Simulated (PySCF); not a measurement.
ITl, charge +1, doublet, geometry from GFN2-xTB (such geometries of metal compounds can be far from the true shape) (a state made from the parent by changing its charge; the spin is typed, not shown lowest) (core potentials on I, Tl).

The PySCF input:
```python
from pyscf import gto, scf, dft

mol = gto.M(
    atom='''
Tl   -0.00000000   -0.00000000   -1.39728021
I     0.00000000    0.00000000    2.13546599
''',
    basis='def2-tzvp',
    ecp={'I': 'def2-tzvp', 'Tl': 'def2-tzvp'},
    charge=1,
    spin=1,
    verbose=4,
)

mf = dft.UKS(mol)
mf.xc = 'm06'
mf = mf.density_fit(auxbasis='def2-universal-jkfit')
mf.kernel()
```

**Question.** Predict the HOMO energy from DF-M06/def2-TZVP in PySCF.

**Answer.** -12.03 eV

**Question.** Predict the Mulliken (on the basis functions themselves) charges in atom order from DF-M06/def2-TZVP.

**Answer.** Tl1 0.82, I2 0.18

**Question.** Give the <S^2> at the level DF-M06/def2-TZVP.

**Answer.** 0.753

**Question.** What is the computed nuclear repulsion energy (DF-M06/def2-TZVP)?

**Answer.** 78.6408 Eh

**Question.** Give the total energy at the level DF-M06/def2-TZVP.

**Answer.** -940.194352 Ry

These values belong to the state on which the SCF converged, which isn't shown to be the lowest.
